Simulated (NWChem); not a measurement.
```csv
,SMILES,formula,geometry optimised at
A,[OH][Sb]([OH])[Br],SbH2O2Br,PBE-D3(BJ)/def2-SVP
B,[OH][Sn]([F])([F])[Br],SnHOBrF2,PBE0/def2-SVP
C,C[Te]O[SiH3],CH6OSiTe,PBE0/def2-SVP
D,CO[Si](F)(F)Cl,CH3ClF2OSi,B3LYP/6-31G* (spherical d)
```

### Question
Rank by dipole moment, lowest first, as NWChem gives it at PBE/def2-SVP; def2 core potentials past Kr. Flexible species stand in one conformer each, which need not be the lowest.

### Answer
A (0.95 D), B (1.26 D), C (1.94 D), D (2.39 D)
